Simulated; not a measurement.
Gas-phase electronic energies from the program, PBE0-D4/def2-TZVP geometries. CCSD(T)/CBS adds triple-zeta CCSD(T) − MP2 to the extrapolated MP2 energy (def2 sets, frozen cores). For Ga, Ti outer-core shells are correlated without core-valence functions, which leaves a few kJ/mol of doubt a bond. Scalar relativity is left out up to krypton. Each species was taken in one conformer, which may not be the lowest.

Consider the redistribution: `C[S][Ti]([Cl])([Cl])[Cl]` + `[Cl][Ga]([Cl])[Cl]` → `[Cl][Ti]([Cl])([Cl])[Cl]` + `C[S][Ga]([Cl])[Cl]`.

| species | CCSD(T)/def2-TZVPP energy (Eh) |
| --- | --- |
| `C[S][Ti]([Cl])([Cl])[Cl]` | -2665.84108 |
| `[Cl][Ga]([Cl])[Cl]` | -3302.81658 |
| `[Cl][Ti]([Cl])([Cl])[Cl]` | -2688.02247 |
| `C[S][Ga]([Cl])[Cl]` | -3280.64405 |

Work out ΔE.

ΔE = (-2688.02247) + (-3280.64405) − (-2665.84108) − (-3302.81658) = -0.00886 Eh = -5.6 kcal/mol. CCSD(T)/CBS gives -6.2 kcal/mol.

Largest T1 diagnostic among the species: 0.026, so the coupled-cluster value is less sure than usual.

At CCSD(T), def2-SVP lies +3.3 kcal/mol from the extrapolated value and def2-TZVPP +0.6 kcal/mol. From BLYP to BHLYP (50 % exact exchange), in def2-TZVPP and without D4, ΔE moves by +0.7 kcal/mol.

Wall-clock times of runs on species here (4 to 9 atoms): PBE0-D4/def2-TZVPP single point (4 runs), 3.8 to 5.5 s each; CCSD(T)/def2-TZVPP single point (4 runs), 41 s to 5.7 min each. They ran on 2 to 8 threads of Arm Neoverse V1 or Arm Neoverse V2 (where recorded). Some hosts were shared, and the program was a development build.
